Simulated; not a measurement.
Program: an electronic-structure code.

Input file:

```yaml
crystal:
  periodic: [false, false, false]
  atoms:
    - { symbol: B, position_ang: [0.019588, 0.048502, 0.146771] }
    - { symbol: F, position_ang: [-0.144541, -0.697589, 1.286117] }
    - { symbol: Cl, position_ang: [1.626515, -0.236511, -0.702043] }
    - { symbol: H, position_ang: [-0.930442, 0.187242, -0.578274] }
    - { symbol: O, position_ang: [0.280264, 1.596291, 0.822916] }
    - { symbol: H, position_ang: [1.218655, 1.780659, 0.634975] }
    - { symbol: H, position_ang: [0.227163, 1.447605, 1.783338] }
basis:
  gaussian: { orbitals: cc-pVDZ }
hamiltonian:
  xc: pbe0
neb:
  order_check: false
  images: 0
  f_tol: 0.05
  max_iterations: 8
  optimiser: fire
  climbing: true
  final_atoms:
    - { symbol: B, position_ang: [0.50053266, 0.28908611, -0.37808266] }
    - { symbol: F, position_ang: [-1.13159577, 0.42714756, 2.53357871] }
    - { symbol: Cl, position_ang: [1.56396018, 0.43996012, -1.77779675] }
    - { symbol: H, position_ang: [-0.42317217, -0.47090523, -0.38565393] }
    - { symbol: O, position_ang: [0.72375496, 1.04516858, 0.72425872] }
    - { symbol: H, position_ang: [1.48741853, 1.63418247, 0.65002565] }
    - { symbol: H, position_ang: [-0.42369639, 0.76155938, 2.02747028] }
  initial_path:
    images:
      - { positions_ang: [[0.019588, 0.048502, 0.146771], [-0.144541, -0.697589, 1.286117], [1.626515, -0.236511, -0.702043], [-0.930442, 0.187242, -0.578274], [0.280264, 1.596291, 0.822916], [1.218655, 1.780659, 0.634975], [0.227163, 1.447605, 1.783338]] }
      - { positions_ang: [[0.01059773, 0.03430973, 0.09714415], [-0.10993674, -0.45859734, 1.41324575], [1.624668, -0.17384517, -0.76781697], [-0.96207945, 0.13521484, -0.59144328], [0.31772636, 1.59093403, 0.72611488], [1.19054756, 1.69573016, 0.82862284], [0.22567854, 1.30245275, 1.68793262]] }
      - { positions_ang: [[0.00160745, 0.02011746, 0.0475173], [-0.07533248, -0.21960568, 1.5403745], [1.62282099, -0.11117934, -0.83359093], [-0.9937169, 0.08318768, -0.60461257], [0.35518873, 1.58557705, 0.62931376], [1.16244012, 1.61080133, 1.02227069], [0.22419409, 1.1573005, 1.59252725]] }
      - { positions_ang: [[-0.00738282, 0.00592519, -0.00210955], [-0.04072821, 0.01938597, 1.66750325], [1.62097399, -0.04851351, -0.8993649], [-1.02535436, 0.03116052, -0.61778185], [0.39265109, 1.58022008, 0.53251264], [1.13433268, 1.52587249, 1.21591853], [0.22270963, 1.01214826, 1.49712187]] }
      - { positions_ang: [[0.16192234, 0.10031216, -0.12743392], [-0.40435073, 0.1553065, 1.95619507], [1.60196939, 0.11431103, -1.19217551], [-0.82462696, -0.13619473, -0.54040588], [0.50301905, 1.40186958, 0.596428], [1.25202796, 1.56197582, 1.02728757], [0.00724096, 0.92861863, 1.67390468]] }
      - { positions_ang: [[0.3312275, 0.19469913, -0.25275829], [-0.76797325, 0.29122703, 2.24488689], [1.58296478, 0.27713558, -1.48498613], [-0.62389957, -0.30354998, -0.4630299], [0.61338701, 1.22351908, 0.66034336], [1.36972324, 1.59807915, 0.83865661], [-0.20822772, 0.84508901, 1.85068748]] }
      - { positions_ang: [[0.50053266, 0.28908611, -0.37808266], [-1.13159577, 0.42714756, 2.53357871], [1.56396018, 0.43996012, -1.77779675], [-0.42317217, -0.47090523, -0.38565393], [0.72375496, 1.04516858, 0.72425872], [1.48741853, 1.63418247, 0.65002565], [-0.42369639, 0.76155938, 2.02747028]] }
```

Launched with:

```bash
$ dft run input.yaml --threads 1 --pin off --max-ram 2048MiB --backend cpu --events-out ev --progress --plain --runs-dir out
```

Problem. What happens when this is run?

Solution. The input was rejected before any iteration.

```
Error: 2 input errors — fix all and re-run
  1. invalid value for `neb.images`: must be ≥ 1; got 0
  2. invalid value for `neb.initial_path`: its number of entries is 7 where neb.images is 0 — a listed band holds both endpoints and every movable image in path order, neb.images + 2 = 2 entries, and is never re-spaced: set neb.images to 5, or list 2 entries
```

Run time: the PBE0/cc-pVDZ path search behind this (7 atoms in its input) lasted 0.02 s of wall time on one thread of Intel Xeon 6975P-C (Granite Rapids). The host was shared, so the time is rough. The program was a development build.
